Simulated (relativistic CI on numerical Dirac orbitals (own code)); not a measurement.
**Bk⁹²⁺: computed level list**

Computed by Dirac-Coulomb-Breit CI, KLI orbitals optimised for each configuration, model QED, unscaled Slater integrals (own radial code, finite nucleus).

Configurations in the expansion (outside the closed core 1s2): 2s2 2p, 2s 2p2, 2p3, 2s2 3s, 2s2 3p, 2p2 3s, 2s2 3d, 2p2 3p, 2p2 3d, 2s 2p 3s, 2s 2p 3p, 2s 2p 3d, 2s2 4s, 2s2 4p, 2s2 4d, 2s2 4f. Levels of other configurations are missing.

The lowest level is 2s2 2p 2P°_1/2, with 100 % of that term; Hund's rules for 2s2 2p give 2P° with J = 1/2, in agreement.

| No. | Configuration | Term | J | E (eV) | % | Next component (%) | Landé g |
| --- | --- | --- | --- | --- | --- | --- | --- |
| 1 | 2s2 2p | 2P° | 1/2 | 0.0 | 100 |  | 0.569 |
| 2 | 2s 2p2 | 4P | 1/2 | 452.2 | 46 | 33 2S | 1.934 |
| 3 | 2s2 2p | 2P° | 3/2 | 5323.3 | 99 | 1 2p3 2P° | 1.269 |
| 4 | 2s 2p2 | 4P | 3/2 | 5643.1 | 89 | 8 2D | 1.581 |
| 5 | 2s 2p2 | 2D | 5/2 | 5685.5 | 65 | 35 4P | 1.261 |
| 6 | 2s 2p2 | 2D | 3/2 | 5801.7 | 60 | 39 2P | 0.948 |
| 7 | 2s 2p2 | 2P | 1/2 | 5803.2 | 67 | 33 4P | 1.276 |
| 8 | 2p3 | 2P° | 3/2 | 6260.9 | 49 | 27 2D° | 1.274 |
| 9 | 2s 2p2 | 4P | 5/2 | 10986.7 | 65 | 35 2D | 1.391 |
| 10 | 2s 2p2 | 2S | 1/2 | 11150.1 | 67 | 21 4P | 1.892 |
| 11 | 2s 2p2 | 2P | 3/2 | 11151.0 | 57 | 33 2D | 1.141 |
| 12 | 2p3 | 4S° | 3/2 | 11506.3 | 56 | 44 2D° | 1.409 |
| 13 | 2p3 | 2D° | 5/2 | 11525.3 | 100 |  | 1.129 |
| 14 | 2p3 | 2P° | 1/2 | 11616.4 | 100 |  | 0.569 |
| 15 | 2p3 | 2P° | 3/2 | 16900.3 | 50 | 28 2D° | 1.264 |
| 16 | 2s2 3s | 2S | 1/2 | 20691.6 | 98 | 1 2p2 3s 2S | 1.961 |
| 17 | 2s2 3p | 2P° | 1/2 | 20832.6 | 97 | 1 2s 2p 3s 2P° | 0.634 |
| 18 | 2s 2p 3s | 4P° | 1/2 | 20994.4 | 86 | 13 2P° | 2.343 |
| 19 | 2s 2p 3s | 4P° | 3/2 | 21028.2 | 57 | 43 2P° | 1.483 |
| 20 | 2s 2p 3s | 2P° | 1/2 | 21083.4 | 96 | 3 4P° | 0.614 |
| 21 | 2s 2p 3p | 4D | 1/2 | 21111.6 | 72 | 22 2P | 0.223 |
| 22 | 2s 2p 3p | 4D | 3/2 | 21144.2 | 38 | 36 2D | 1.038 |
| 23 | 2s 2p 3p | 4P | 1/2 | 21228.3 | 44 | 32 2S | 1.854 |
| 24 | 2p2 3s | 4P | 1/2 | 21520.7 | 44 | 32 2S | 1.963 |
| 25 | 2p2 3p | 2P° | 1/2 | 21626.0 | 47 | 37 4D° | 0.626 |
| 26 | 2s2 3p | 2P° | 3/2 | 22405.8 | 99 | 1 2p2 3p 2P° | 1.305 |
| 27 | 2s2 3d | 2D | 3/2 | 22480.4 | 98 | 1 2p2 3d 2D | 0.772 |
| 28 | 2s 2p 3p | 4P | 3/2 | 22707.2 | 32 | 26 4D | 1.376 |
| 29 | 2s 2p 3p | 2D | 5/2 | 22743.0 | 42 | 40 4D | 1.279 |
| 30 | 2s 2p 3p | 2D | 3/2 | 22752.6 | 42 | 26 2P | 1.216 |

Energies count from the lowest computed level; ° marks odd parity.

The mean weight of the leading LS term, summed over parents, in these 30 levels is 69 %, and that of the leading jj configuration (from the same eigenvectors) 99 %, so jj coupling describes them better and the LS labels are nominal.

At this charge energies of transitions that change n are usually good to better than 1 %, and those within a shell (Δn = 0) to a few per cent.

LS names give the leading component of a level, which can be under half, so a name can repeat, a term be missing and a line seem to break the LS rules.

Run time: the run behind this took 0.54 s (wall time) on one thread (processor not recorded).
